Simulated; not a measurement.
Results of a calculation; reference values are marked as such.
Charge is removed step by step from the 7p up level of Mc, starting from [Rn] 5f14 6d10 7s2 7p(up 3, down 0). Code: a radial shooting solver on a logarithmic mesh with Libxc functionals. Model: scalar-relativistic Kohn-Sham, BLYP, spin-polarised, spherical densities, finite nucleus; Fermi nuclear charge, rms radius 6.1 fm (estimated from 0.836 A^(1/3) + 0.57 fm).

| removed (e) | E - E(0) (eV) | eigenvalue (eV) | E minus straight line (eV) |
|---|---|---|---|
| 0 | 0.000 | -4.528 | 0.000 |
| 0.125 | 0.613 | -5.286 | -0.348 |
| 0.25 | 1.321 | -6.060 | -0.601 |
| 0.375 | 2.127 | -6.851 | -0.755 |
| 0.5 | 3.033 | -7.656 | -0.810 |
| 0.625 | 4.040 | -8.475 | -0.764 |
| 0.75 | 5.151 | -9.307 | -0.615 |
| 0.875 | 6.366 | -10.152 | -0.360 |
| 1 | 7.687 | -11.008 | 0.000 |

Removing the whole electron costs 7.687 eV by Delta-SCF, against 4.528 eV from minus the eigenvalue at the starting occupation. Slater's transition state (half an electron removed) gives 7.656 eV. Integrating minus the eigenvalue over the occupation (Janak's theorem) gives 7.693 eV. In this scalar-relativistic scheme the density is built from large components alone, so the theorem holds only approximately. The mean slope of the eigenvalue, de/dn, is 6.48 eV per electron.

Timing: 9 timed runs behind this took 0.4 to 0.45 s of wall time each (median 0.41 s), on one thread (processor not recorded).
